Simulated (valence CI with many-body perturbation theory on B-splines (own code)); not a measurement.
**Rn IV: electric-dipole lines**

Level of theory: configuration interaction combined with many-body perturbation theory (CI+MBPT): five valence electrons over a frozen Dirac-Fock core [Xe] 4f14 5d10, radial functions for each j: 9 s, 9 p, 8 d, 6 f, 3 g, 1 h, with the one-electron correlation potential Σ1 (screened to all orders), the two-electron term Σ2, the three-electron term Σ3, Breit, model QED; selected single and double excitations, second order for the rest, scaled by the run's own slope (own B-spline code, finite nucleus).

No measured levels were compared; by estimate levels hold to about 250 cm⁻¹ or 0.2 % of their energy and the worst to 1 %, as in measured heavy ions of charge 2 to 7; those with d or f electrons hold less well. Core correlation moves these levels by up to 12000 cm⁻¹, and in measured spectra 5 to 20 % of such shifts remained as error; rates that hang on mixing are uncertain with them. Among the levels kept, up to 850 cm⁻¹ of a level comes from second order outside the variational space, and about a tenth of that is noise between levels of different J, which matters for small intervals.

Lines 101 to 150 of 215 in falling wavelength, among levels below 199412 cm⁻¹, chosen from the strongest by gf and those to the six lowest levels. Wavelengths and rates use the calculated energies, so an error of 300 cm⁻¹ moves a line at 1425 Å by 0.43 % and its rate by three times that or more. Electric multipoles are in the length gauge, E1 and E2 with the static RPA response of the core. Weak lines are less certain than strong ones. Lines between different terms over intervals too small for the method are left out, as are lines whose strength nearly cancels. The highest levels of a list are the least certain.

Levels are named by their leading jj configuration (3d3/2^4 stands for four electrons in 3d with j = 3/2), which in mixed levels can hold well under half, so a name can repeat and another be missing. Letters in brackets count levels of one name in rising energy.

```
λ vac (Å)                               Upper                       Lower   A (s⁻¹)  S (a.u.)
     1425      (6s^2 6p1/2 6p3/2 7p1/2) J=1/2  (6s^2 6p1/2^2 6d3/2) J=3/2  6.94e+04  1.98e-04
     1404      (5f5/2 6s^2 6p1/2 6p3/2) J=3/2  (6s^2 6p1/2^2 6d3/2) J=3/2  3.30e+04  1.80e-04
     1390          (6s^2 6p1/2^2 6d3/2) J=3/2  (6s^2 6p1/2 6p3/2^2) J=1/2  1.88e+06  9.95e-03
     1390  (6s^2 6p1/2 6p3/2 7p1/2) J=3/2 [a]  (6s^2 6p1/2^2 6d3/2) J=3/2  2.69e+05  1.42e-03
     1377      (5f7/2 6s^2 6p1/2 6p3/2) J=5/2  (6s^2 6p1/2^2 6d3/2) J=3/2  6.88e+04  5.32e-04
     1351  (6s^2 6p1/2 6p3/2 6d3/2) J=1/2 [a]        (6s^2 6p3/2^3) J=3/2  7.81e+05  1.90e-03
     1351  (6s^2 6p1/2 6p3/2 6d3/2) J=3/2 [a]        (6s^2 6p3/2^3) J=3/2  5.65e+05  2.75e-03
     1326  (6s^2 6p1/2 6p3/2 6d5/2) J=3/2 [a]        (6s^2 6p3/2^3) J=3/2  6.21e+05  2.86e-03
     1314      (6s^2 6p1/2 6p3/2 7p1/2) J=5/2  (6s^2 6p1/2^2 6d3/2) J=3/2  1.39e+07  9.33e-02
     1291  (5f5/2 6s^2 6p1/2 6p3/2) J=5/2 [b]  (6s^2 6p1/2^2 6d3/2) J=3/2  2.95e+06  1.88e-02
     1275  (6s^2 6p1/2 6p3/2 7p1/2) J=3/2 [b]  (6s^2 6p1/2^2 6d3/2) J=3/2  2.20e+06  9.01e-03
     1253  (6s^2 6p1/2 6p3/2 6d5/2) J=5/2 [a]        (6s^2 6p3/2^3) J=3/2  3.36e+06  1.96e-02
     1248  (6s^2 6p1/2 6p3/2 7p1/2) J=3/2 [c]  (6s^2 6p1/2^2 6d3/2) J=3/2  2.03e+04  7.81e-05
     1230     (6s^2 6p1/2 6p3/2 7s) J=3/2 [a]        (6s^2 6p3/2^3) J=3/2  2.36e+05  8.68e-04
     1228         (6s^2 6p1/2 6p3/2 7s) J=1/2        (6s^2 6p3/2^3) J=3/2  1.07e+06  1.95e-03
     1176      (6s^2 6p1/2^2 6d5/2) J=5/2 [a]  (6s^2 6p1/2 6p3/2^2) J=5/2  8.60e+06  4.14e-02
     1169     (6s^2 6p1/2 6p3/2 7s) J=3/2 [b]        (6s^2 6p3/2^3) J=3/2  2.87e+06  9.04e-03
     1162         (6s^2 6p1/2 6p3/2 7s) J=5/2        (6s^2 6p3/2^3) J=3/2  1.34e+05  6.22e-04
     1144  (6s^2 6p1/2 6p3/2 6d3/2) J=5/2 [b]        (6s^2 6p3/2^3) J=3/2  4.58e+06  2.03e-02
     1129          (6s^2 6p1/2^2 6d3/2) J=3/2  (6s^2 6p1/2 6p3/2^2) J=3/2  5.35e+05  1.52e-03
     1090      (6s^2 6p1/2^2 6d5/2) J=5/2 [a]  (6s^2 6p1/2 6p3/2^2) J=3/2  3.08e+07  1.18e-01
     1082  (6s^2 6p1/2 6p3/2 6d3/2) J=3/2 [b]        (6s^2 6p3/2^3) J=3/2  1.49e+07  3.72e-02
     1076  (6s^2 6p1/2 6p3/2 6d3/2) J=1/2 [b]        (6s^2 6p3/2^3) J=3/2  4.80e+06  5.90e-03
     1064  (6s^2 6p1/2 6p3/2 6d5/2) J=5/2 [b]        (6s^2 6p3/2^3) J=3/2  1.62e+05  5.80e-04
     1058        (6s 6p1/2 6p3/2^3) J=3/2 [a]        (6s^2 6p3/2^3) J=3/2  2.65e+04  6.19e-05
     1054          (6s 6p1/2^2 6p3/2^2) J=3/2  (6s^2 6p1/2 6p3/2^2) J=1/2  1.11e+05  2.57e-04
     1043      (6s^2 6p1/2^2 6d5/2) J=5/2 [b]  (6s^2 6p1/2 6p3/2^2) J=5/2  2.83e+07  9.49e-02
     1038      (6s^2 6p1/2 6p3/2 6d5/2) J=1/2        (6s^2 6p3/2^3) J=3/2  1.40e+07  1.55e-02
     1037             (6s^2 6p1/2^2 7s) J=1/2  (6s^2 6p1/2 6p3/2^2) J=3/2  1.96e+07  2.16e-02
     1037          (6s 6p1/2^2 6p3/2^2) J=1/2  (6s^2 6p1/2 6p3/2^2) J=1/2  8.09e+07  8.90e-02
    991.6  (6s^2 6p1/2 6p3/2 6d5/2) J=3/2 [b]        (6s^2 6p3/2^3) J=3/2  7.10e+06  1.37e-02
    974.3      (6s^2 6p1/2^2 6d5/2) J=5/2 [b]  (6s^2 6p1/2 6p3/2^2) J=3/2  7.85e+05  2.15e-03
    967.7            (6s 6p1/2 6p3/2^3) J=5/2        (6s^2 6p3/2^3) J=3/2  1.40e+07  3.76e-02
    954.5          (6s 6p1/2^2 6p3/2^2) J=3/2  (6s^2 6p1/2 6p3/2^2) J=5/2  1.32e+08  2.26e-01
    949.2  (6s^2 6p1/2 6p3/2 6d3/2) J=1/2 [a]  (6s^2 6p1/2 6p3/2^2) J=1/2  1.00e+07  8.47e-03
    948.9  (6s^2 6p1/2 6p3/2 6d3/2) J=3/2 [a]  (6s^2 6p1/2 6p3/2^2) J=1/2  3.26e+07  5.50e-02
    936.7  (6s^2 6p1/2 6p3/2 6d5/2) J=3/2 [a]  (6s^2 6p1/2 6p3/2^2) J=1/2  1.16e+06  1.89e-03
    897.0          (6s 6p1/2^2 6p3/2^2) J=3/2  (6s^2 6p1/2 6p3/2^2) J=3/2  1.04e+08  1.47e-01
    888.0     (6s^2 6p1/2 6p3/2 7s) J=3/2 [a]  (6s^2 6p1/2 6p3/2^2) J=1/2  1.16e+07  1.61e-02
    886.6         (6s^2 6p1/2 6p3/2 7s) J=1/2  (6s^2 6p1/2 6p3/2^2) J=1/2  8.17e+07  5.62e-02
    884.0          (6s 6p1/2^2 6p3/2^2) J=1/2  (6s^2 6p1/2 6p3/2^2) J=3/2  5.70e+07  3.89e-02
    881.5        (6s 6p1/2 6p3/2^3) J=3/2 [b]        (6s^2 6p3/2^3) J=3/2  4.13e+07  5.58e-02
    873.4  (6s^2 6p1/2 6p3/2 6d3/2) J=5/2 [a]  (6s^2 6p1/2 6p3/2^2) J=5/2  5.19e+07  1.02e-01
    872.9          (6s^2 6p3/2^2 6d3/2) J=1/2        (6s^2 6p3/2^3) J=3/2  4.46e+08  2.93e-01
    867.3  (6s^2 6p1/2 6p3/2 6d3/2) J=3/2 [a]  (6s^2 6p1/2 6p3/2^2) J=5/2  5.79e+08  7.45e-01
    857.0  (6s^2 6p1/2 6p3/2 6d5/2) J=3/2 [a]  (6s^2 6p1/2 6p3/2^2) J=5/2  2.67e+06  3.32e-03
    852.3  (6s^2 6p1/2 6p3/2 6d5/2) J=7/2 [a]  (6s^2 6p1/2 6p3/2^2) J=5/2  1.31e+08  3.19e-01
    840.7          (6s^2 6p1/2^2 6d3/2) J=3/2  (6s^2 6p1/2^2 6p3/2) J=3/2  2.66e+08  3.12e-01
    836.0      (6s^2 6p1/2 6p3/2 6d3/2) J=7/2  (6s^2 6p1/2 6p3/2^2) J=5/2  5.27e+07  1.22e-01
    833.5          (6s^2 6p3/2^2 6d5/2) J=1/2        (6s^2 6p3/2^3) J=3/2  9.60e+08  5.49e-01
```

Cost: the calculation behind this took 15 min of wall time on one thread of Intel Xeon at 2.3 GHz. The host was shared, so the time is rough.
